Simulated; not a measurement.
Consider the substitution at a C–C bond: `BOC(C)[SiH3]` + `CO[SiH](N)F` → `CN[SiH](F)OC` + `BOC[SiH3]`.

Computed with an electronic-structure code on PBE0-D4/def2-TZVP structures; ΔE is electronic, products minus reactants. CCSD(T)/CBS adds triple-zeta CCSD(T) − MP2 to the extrapolated MP2 energy (def2 sets, frozen cores). DFT in def2-TZVPP. One conformer a species, not always the lowest.

Is it downhill or uphill in electronic energy at CCSD(T)/CBS, and by how much? (An estimate is asked.)

Computed: Uphill: ΔE = +50.9 kJ/mol.

What do these levels give: ωB97X-V, PBE0, HF/def2-TZVPP, SCS-MP2/def2-TZVPP, CCSD(T)/def2-TZVPP, MP2/def2-QZVPP? (Best estimate.)

Computed: ωB97X-V 46.7, PBE0 46.9, HF/def2-TZVPP 43.5, SCS-MP2/def2-TZVPP 48.7, CCSD(T)/def2-TZVPP 49.0, MP2/def2-QZVPP 53.6 kJ/mol.

Largest T1 diagnostic among the species: 0.014.

In def2-TZVPP, CCSD(T) changes the Hartree–Fock value by +5.5 kJ/mol (the triples alone add +0.9 kJ/mol) and MP2 changes it by +9.0 kJ/mol.

Wall times of runs on species here: CCSD(T)/def2-TZVPP single point (4 runs), 4.6 s to 7.7 min each. They ran on 2 to 4 threads of various AMD EPYC and Arm Neoverse processors (where recorded), plus one NVIDIA H100 GPU for one of the runs. Some shared hosts and GPUs; development build.
